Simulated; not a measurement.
`[NH2][Zn][NH2]` + silanol → `[NH2][Zn][O][SiH3]` + NH₃  (ligand exchange at a Zn–N bond)

Program: an electronic-structure code. Geometries: PBE0-D4/def2-TZVP. ΔE: electronic, gas phase. CBS: MP2 limit from def2 TZ/QZ plus the TZ coupled-cluster correction, frozen cores. This one scheme is used for every species. Functionals use def2-TZVPP. Scalar relativity is left out up to krypton. Each species was taken in one conformer, which may not be the lowest.

`[NH2][Zn][NH2]`:

Cartesian coordinates in Å:
```
N 0.272 -1.042 -1.461
Zn 0.037 -0.028 0.022
N -0.066 0.883 1.584
H -0.484 -1.082 -2.128
H 1.139 -0.942 -1.968
H -0.437 0.400 2.389
H -0.460 1.812 1.562
```

`O[SiH3]`:

Cartesian coordinates in Å:
```
O 0.640 0.612 -0.926
Si -0.325 -0.121 0.190
H 1.588 0.521 -0.826
H -0.119 -1.595 0.212
H -1.716 0.187 -0.212
H -0.069 0.396 1.563
```

`[NH2][Zn][O][SiH3]`:

Cartesian coordinates in Å:
```
N 1.204 -1.511 2.147
Zn 0.620 -0.366 0.876
O 0.186 0.883 -0.289
Si -0.803 1.202 -1.532
H 0.512 -1.798 2.826
H 1.661 -2.346 1.804
H -0.756 0.128 -2.569
H -2.223 1.326 -1.088
H -0.402 2.483 -2.173
```

NH₃:

```xyz
4

N     0.221    0.024   -0.173
H    -0.640   -0.121   -0.684
H     0.324   -0.757    0.464
H     0.095    0.854    0.393
```

**Question.** Is it downhill or uphill in electronic energy at CCSD(T)/CBS, and by how much? (An estimate is asked.)

**Answer.** The program gave: Downhill: ΔE = -0.52 eV.

**Question.** What do these levels give: r2SCAN-D4, r2SCAN0, CAM-B3LYP, LC-ωPBE, HF/def2-SVP, HF/def2-QZVPP? (An estimate is asked.)

**Answer.** Computed: r2SCAN-D4 -0.50, r2SCAN0 -0.51, CAM-B3LYP -0.49, LC-ωPBE -0.47, HF/def2-SVP -0.80, HF/def2-QZVPP -0.67 eV.

Largest T1 diagnostic among the species: 0.015.

From PBE to PBE0 (25 % exact exchange), in def2-TZVPP and without D4, ΔE moves by −0.05 eV. At CCSD(T), def2-SVP lies −0.24 eV from the extrapolated value and def2-TZVPP −0.01 eV.

Wall-clock times of runs on species here (4 to 9 atoms): CCSD(T)/def2-SVP single point (2 runs), 0.4 to 0.51 s each on 2 threads; LC-wPBE/def2-TZVPP single point (3 runs), 0.75 to 2.7 s each on 2 to 4 threads; r2SCAN-D4/def2-TZVPP single point (4 runs), 1.4 to 5.5 s each on 2 to 4 threads; MP2/def2-QZVPP single point, 4.3 s on 2 threads; CCSD(T)/def2-QZVPP single point, 10 s on 2 threads; PBE0-D4/def2-TZVP vibrational analysis (4 runs), 7.5 s to 1.9 min each on 2 to 4 threads. They ran on AMD EPYC 7R13 or Arm Neoverse V1 (where recorded). Some hosts were shared, so the times are rough. The program was a development build.
